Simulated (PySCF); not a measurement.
TDDFT excited states: C2H9CuSSi

Cu(SMe2)(SiH3), C₂H₉CuSSi (singlet state).
SMILES: `C[S](C)->[Cu][SiH3]`

Level of theory: PySCF 2.14.0, density-fitted response routines, TDDFT wB97X-D/def2-SVPD, vertical, gas phase, core orbitals frozen in the response. Isolated species at its PBE0-D3(BJ)/def2-SVP geometry, gas phase.

```
state  E (eV)  ν̃ (cm⁻¹)       f     main configurations (H = HOMO, L = LUMO)
   S1    4.68      37710   0.070                                    H→L (85%)
   S2    4.94      39810   0.085                     H→L+1 (40%), H→L+2 (40%)
   S3    5.21      42030  0.0000                                  H-1→L (83%)
   S4    5.29      42690   0.099        H→L+2 (31%), H→L+1 (26%), H→L+3 (14%)
   S5    5.42      43740  0.0044                                  H-5→L (69%)
   S6    5.42      43750  0.0098                                  H-4→L (67%)
   S7    5.51      44430  0.0005                                  H-2→L (69%)
   S8    5.56      44860  0.0076    H-3→L (25%), H-1→L+1 (24%), H-1→L+2 (21%)
   S9    5.69      45910   0.056    H-3→L (19%), H-1→L+2 (14%), H-2→L+2 (13%)
  S10    5.75      46400   0.011                 H-4→L+1 (34%), H-4→L+2 (34%)
  S11    5.79      46700  0.0009                 H-3→L+2 (36%), H-3→L+1 (33%)
  S12    5.80      46770   0.038    H-5→L+2 (32%), H-5→L+1 (26%), H-4→L (11%)
  S13    5.98      48210   0.197    H-2→L+1 (25%), H-2→L+2 (17%), H-3→L (14%)
  S14    6.12      49340   0.054  H-1→L+2 (26%), H-1→L+1 (16%), H-2→L+1 (14%)
```

Triplets, Tamm–Dancoff:

```
state  E (eV)  λ (nm)  main configurations (H = HOMO, L = LUMO)
   T1    4.19   295.6                     H→L (81%), H→L+4 (9%)
   T2    4.39   282.7                  H→L+2 (42%), H→L+1 (41%)
   T3    4.93   251.4     H→L+2 (33%), H→L+1 (29%), H→L+3 (19%)
   T4    5.04   246.1                               H-1→L (88%)
```

The lowest singlet lies at 4.68 eV (265 nm, ultraviolet) and is of moderate strength; its leading configuration is HOMO→LUMO (85%). The most intense listed level is S13 at 5.98 eV (207 nm, f = 0.197), 1.30 eV above S1. S5/S6 and S11/S12 lie within about 0.01 eV of each other in each set. For S1 the Löwdin share of copper is 31% in HOMO and 33% in LUMO. The listed states span 1.44 eV. Of the 14 states listed, 8 reach f = 0.01 and 2 stay under 0.0005. Orbital energies (eV): HOMO-3 -9.57, HOMO-2 -9.54, HOMO-1 -9.15, HOMO -7.75, LUMO 0.91, LUMO+1 1.10, LUMO+2 1.32. Orbitals of the list HOMO-3 to LUMO+2 that lie within 0.01 eV of each other are written together with a slash and their weights summed (≥ marks a lower bound); for degenerate orbitals outside that list single weights are arbitrary. The window holds the lowest 15 singlets. The highest level found (6.20 eV, f 0.0000 so far) is left out, since the window may have cut off a degenerate partner.

On Arm Neoverse V1, one thread, shared host, this took 75 s wall (with the writing of density and orbital grids) and 0.93 GiB of memory at its peak.
